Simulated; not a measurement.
Species: Cn I. Configuration: [Rn] 5f14 6d10 7s2 (a chosen configuration; the ground configuration is not known). Method: scalar-relativistic Kohn-Sham, PBE, spin-polarised, spherical densities, finite nucleus; Fermi nuclear charge, rms radius 6.07 fm (estimated from 0.836 A^(1/3) + 0.57 fm); computed with a radial shooting solver on a logarithmic mesh with Libxc functionals.

Unscreened Slater integrals over Kohn-Sham orbitals (cm^-1). They are taken over the spin-up orbitals.

integral,value
"F0(6d,6d)",113790
"F2(6d,6d)",59404
"F4(6d,6d)",39436
"F0(6d,7s)",91542
"G2(6d,7s)",32196
"F0(6d,6p)",133030
"F2(6d,6p)",63839
"G1(6d,6p)",70799
"G3(6d,6p)",44502
"F0(6d,5f)",144620
"F2(6d,5f)",41574
"F4(6d,5f)",20401
"G1(6d,5f)",13449
"G3(6d,5f)",12243
"G5(6d,5f)",9932.2
"F0(7s,7s)",80615
"F0(7s,6p)",99193
"G1(7s,6p)",10755
"F0(7s,5f)",103830
"G3(7s,5f)",4001.1
"F0(6p,6p)",169200
"F2(6p,6p)",92678
"F0(6p,5f)",198730
"F2(6p,5f)",80133
"G2(6p,5f)",37787
"G4(6p,5f)",30332
"F0(5f,5f)",279010
"F2(5f,5f)",142500
"F4(5f,5f)",95201
"F6(5f,5f)",70842

Run time: the run behind this took 0.37 s of wall time on one thread (processor not recorded).
